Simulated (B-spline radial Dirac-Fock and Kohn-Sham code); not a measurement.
# Photoemission from Fm at Ag Lα (2984.4 eV), detector at θ = 54.7°, φ = 180°

System: the free fermium atom, configuration [Rn] 5f12 7s2. Level of theory: Dirac-Hartree-Slater photoionisation with a Latter tail; cross sections with all multipoles, angular parameters from the dipole term and its interference with E2; an atomic code on a B-spline grid. Thresholds are orbital energies of the model. For linearly polarised light dσ/dΩ = σ/(4π) [1 + β P₂(cos θ) + (δ + γ cos²θ) sin θ cos φ], with θ from the polarisation vector and φ the angle between the beam and the projection of the electron momentum on the plane normal to the polarisation. The dipole factor is 1 + βP₂ and the non-dipole term is the rest of the bracket. Open shells are filled statistically over j.

The run's input, task.json:

```json
{"items": [{
  "Z": 100,
  "q": 0,
  "cfg": [[1, 0, 2], [2, 0, 2], [2, 1, 6], [3, 0, 2], [3, 1, 6], [3, 2, 10], [4, 0, 2], [4, 1, 6], [4, 2, 10], [4, 3, 14], [5, 0, 2], [5, 1, 6], [5, 2, 10], [5, 3, 12], [6, 0, 2], [6, 1, 6], [7, 0, 2]],
  "A": 257,
  "rrms": 5.8852,
  "do": "xps",
  "hv": [59.1, 60, 68.6, 99.4, 121.0, 204.0, 255.0, 264.0, 374.0, 461.0, 516.0, 579.0, 664.0, 800, 918.0, 1486.9, 1840.0, 2000, 2180.0, 2984.4, 3920.0, 3930.0, 4000, 4330.0, 6000, 6690.0, 8047.8, 9930.0, 10800.0, 12300.0]
}]}
```

Run with: `python xray2_run.py task.json out`

| subshell | threshold (eV) | σ (kb) | β | γ | δ | dipole factor | non-dipole term | dσ/dΩ (kb/sr) |
| --- | --- | --- | --- | --- | --- | --- | --- | --- |
| 4s | 1925.9 | 11.5 | 1.40 | 1.09 | 0.005 | 1.001 | -0.300 | 0.642 |
| 4p1/2 | 1739.4 | 12.1 | 1.22 | 0.91 | 0.025 | 1.001 | -0.268 | 0.707 |
| 4p3/2 | 1359.2 | 46.1 | 1.24 | 0.34 | 0.009 | 1.001 | -0.101 | 3.30 |
| 4d3/2 | 1061.4 | 62.7 | 1.07 | -0.04 | 0.011 | 1.001 | +0.003 | 5.00 |
| 4d5/2 | 993.5 | 89.1 | 1.27 | -0.06 | 0.011 | 1.001 | +0.009 | 7.16 |
| 4f5/2 | 599.6 | 63.5 | 1.07 | 0.28 | 0.104 | 1.001 | -0.160 | 4.24 |
| 4f7/2 | 580.6 | 78.9 | 1.06 | 0.31 | 0.105 | 1.001 | -0.169 | 5.22 |
| 5s | 445.9 | 4.05 | 1.54 | 0.75 | -0.002 | 1.001 | -0.203 | 0.258 |
| 5p1/2 | 367.9 | 4.22 | 1.57 | 0.52 | -0.020 | 1.001 | -0.125 | 0.294 |
| 5p3/2 | 268.7 | 12.9 | 1.46 | 0.16 | -0.008 | 1.001 | -0.038 | 0.985 |
| 5d3/2 | 153.4 | 13.4 | 1.28 | -0.05 | 0.013 | 1.001 | +0.002 | 1.07 |
| 5d5/2 | 138.6 | 18.6 | 1.41 | -0.03 | 0.012 | 1.001 | -0.001 | 1.48 |
| 5f5/2 | 11.57 | 5.87 | 1.14 | 0.36 | 0.097 | 1.001 | -0.176 | 0.385 |
| 5f7/2 | 9.40 | 7.07 | 1.12 | 0.38 | 0.097 | 1.001 | -0.184 | 0.459 |
| 6s | 64.30 | 0.861 | 1.56 | 0.67 | -0.003 | 1.001 | -0.182 | 0.0562 |
| 6p1/2 | 40.70 | 0.754 | 1.61 | 0.44 | -0.022 | 1.001 | -0.101 | 0.0540 |
| 6p3/2 | 25.15 | 1.87 | 1.50 | 0.13 | -0.009 | 1.001 | -0.029 | 0.145 |
| 7s | 5.63 | 0.0646 | 1.56 | 0.66 | -0.003 | 1.001 | -0.179 | 0.00423 |

Values without a named source are computed, but for edge energies of neutral atoms, which are taken from tables.
